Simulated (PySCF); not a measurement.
In(H)2(Me)(PH3) (CH8InP), SMILES P.[InH2][CH3] (of its parts, which are bonded in the computed structure), neutral, multiplicity 1. Atoms are numbered in the order given.

```xyz
11

In    -0.4793    -0.1292     0.5104
H      0.1746    -1.5063     1.3690
H     -1.9856    -0.3123    -0.3607
C      0.2840     1.8832     0.9454
H     -0.2208     2.2793     1.8409
H      0.0844     2.5706     0.1095
H      1.3659     1.8609     1.1453
P      1.1741    -0.5330    -1.8367
H      2.5895    -0.4914    -1.7162
H      1.0665     0.3643    -2.9335
H      1.0963    -1.7377    -2.5862
```

Geometry: B3LYP-D3(BJ)/def2-SVP. The structure was generated by enumeration; whether it is a known compound was not checked. The def2 effective core potentials stand for the cores of In; spin–orbit coupling is left out.

Level of theory: PBE/def2-TZVP (PySCF).

ESP charges are fitted to the potential on shells at 1.4 to 2.0 van der Waals radii. Atomic charges (e):

```csv
atom,Mulliken,ESP fit
In1,0.48,0.59
H2,-0.15,-0.26
H3,-0.15,-0.26
C4,…,-0.57
H5,…,0.13
H6,…,0.11
H7,…,0.11
P8,-0.20,0.00
H9,…,0.06
H10,…,0.06
H11,…,0.05
```

Question: Complete the blanks. (An estimate is asked for; the answer gives what the named calculation found.)

Answer: 
- C4, Mulliken: -0.69
- H5, Mulliken: 0.13
- H6, Mulliken: 0.13
- H7, Mulliken: 0.13
- H9, Mulliken: 0.11
- H10, Mulliken: 0.11
- H11, Mulliken: 0.11
